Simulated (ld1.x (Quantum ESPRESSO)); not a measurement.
## hydrogen (H): ultrasoft pseudisation with BLYP, scalar-relativistic reference atom.

H, ultrasoft, made with ld1.x (Quantum ESPRESSO) 7.5 (BLYP, scalar-relativistic). Core none, reference 1s1. Waves: 1s (bound): rcut 0.75, rcutus 1.00 bohr; 1s channel at 1 Ry: rcut 0.75, rcutus 1.00 bohr; 2p channel at 3.08 Ry: rcut 0.85, rcutus 0.95 bohr; 2p channel at 2 Ry: rcut 0.85, rcutus 0.95 bohr. Local part: all-electron potential smoothed inside 0.80 bohr (lloc = -1). Core correction: none. Augmentation charge: built from norm-conserving waves at rcut, not smoothed further.

All-electron outer shells of the reference configuration (BLYP, scalar-relativistic, ld1.x):

```json
{"shell": "1s", "level (eV)": "-6.53", "outermost node (bohr)": "–", "outermost maximum (bohr)": "1.01"}
```

Question: Does the generator finish with these settings?

Answer: Yes, a potential is produced and its reference levels are reproduced.

Question: Estimate the cutoffs (Ry, on a coarse ladder) from which the occupation-weighted sum of valence levels, in a spherical-Bessel basis at the reference potential, stays within 10 and 1 mRy of its value at 400 Ry.

Answer: 18 Ry and 35 Ry.

Question: What does a ghost test show?

Answer: No extra level below or beside the all-electron valence levels (s, p, d, f tested).

Question: Is the overlap operator S = 1 + Σ q|β⟩⟨β| positive definite (Bessel basis up to 400 Ry)?

Answer: Yes: its lowest eigenvalue is 0.98 (p channel).

The run behind this took 0.48 s on one thread (processor not recorded).
